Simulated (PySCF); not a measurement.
Species: `CCC(=O)NCC(F)(F)F`. The columns A, B, C and D hold Mulliken, IAO, Hirshfeld and ESP-fitted charges (e) of one PBE0/pcSseg-1 density (PySCF), in a shuffled order. Coordinates in Å (GFN2-xTB); the density's dipole moment is (1.55, -2.96, 0.28) D.

| atom | x | y | z | A | B | C | D |
| --- | --- | --- | --- | --- | --- | --- | --- |
| C1 | 2.808 | 1.014 | -0.022 | -0.249 | -0.117 | -0.415 | -0.243 |
| C2 | 1.853 | -0.168 | 0.086 | -0.314 | -0.072 | -0.310 | -0.004 |
| C3 | 0.482 | 0.277 | 0.552 | +0.459 | +0.183 | +0.438 | +0.613 |
| O4 | 0.235 | 1.347 | 1.052 | -0.427 | -0.264 | -0.488 | -0.517 |
| N5 | -0.485 | -0.680 | 0.395 | -0.546 | -0.115 | -0.355 | -0.566 |
| C6 | -1.860 | -0.407 | 0.706 | -0.043 | -0.044 | -0.207 | -0.088 |
| C7 | -2.715 | -0.397 | -0.560 | +0.748 | +0.256 | +0.802 | +0.554 |
| F8 | -2.322 | 0.522 | -1.444 | -0.260 | -0.093 | -0.276 | -0.179 |
| F9 | -2.659 | -1.583 | -1.196 | -0.282 | -0.104 | -0.295 | -0.196 |
| F10 | -4.005 | -0.167 | -0.290 | -0.265 | -0.093 | -0.281 | -0.209 |
| H11 | 3.802 | 0.676 | -0.300 | +0.114 | +0.043 | +0.142 | +0.072 |
| H12 | 2.861 | 1.535 | 0.930 | +0.131 | +0.042 | +0.157 | +0.074 |
| H13 | 2.452 | 1.717 | -0.770 | +0.122 | +0.043 | +0.149 | +0.070 |
| H14 | 1.761 | -0.677 | -0.875 | +0.136 | +0.046 | +0.145 | +0.022 |
| H15 | 2.231 | -0.890 | 0.815 | +0.152 | +0.050 | +0.158 | +0.028 |
| H16 | -0.270 | -1.549 | -0.069 | +0.199 | +0.130 | +0.274 | +0.308 |
| H17 | -2.282 | -1.153 | 1.388 | +0.152 | +0.054 | +0.163 | +0.121 |
| H18 | -1.896 | 0.587 | 1.165 | +0.172 | +0.056 | +0.198 | +0.139 |

Task: Which column most likely holds the ESP-fitted charges?

Result: D. Σ q r misses the density's dipole by 0.04 D (D), 1.03 D (C), 1.15 D (B), 2.09 D (A). Charges fitted to the outside potential are the only set here that is tied to the molecule's multipoles.

Task: And the Hirshfeld charges?

Result: B. The mean sizes are 0.100 e (B), 0.222 e (D), 0.265 e (A), 0.292 e (C), and Hirshfeld charges are commonly the smallest of these schemes.

As computed, A = Mulliken, B = Hirshfeld, C = IAO, D = ESP-fitted. Hydrogens on carbon: Mulliken +0.11 to +0.17, Hirshfeld +0.04 to +0.06, IAO +0.14 to +0.20, ESP-fitted +0.02 to +0.14 e.

The IAO scheme counts the electrons in orthogonalised intrinsic atomic orbitals, a minimal basis polarised so that it spans the occupied orbitals exactly. The ESP scheme is a least-squares fit of atom-centred charges to the potential on four shells outside the van der Waals surface, with the total charge fixed.

Isolated species at its GFN2-xTB geometry (one conformer only).

These values come from a run that also computed NMR shieldings. Hardware: x86-64 server, one thread, no GPU, shared host. Cost: 31 s of wall time.

The values belong to the conformer `[CH3:1][CH2:2][C:3](=[O:4])[NH:5][CH2:6][C:7]([F:8])([F:9])[F:10]`: C1–C2–C3–O4 -15°, C2–C3–N5–C6 -176°, C3–N5–C6–C7 112°, N5–C6–C7–F8 -60°.
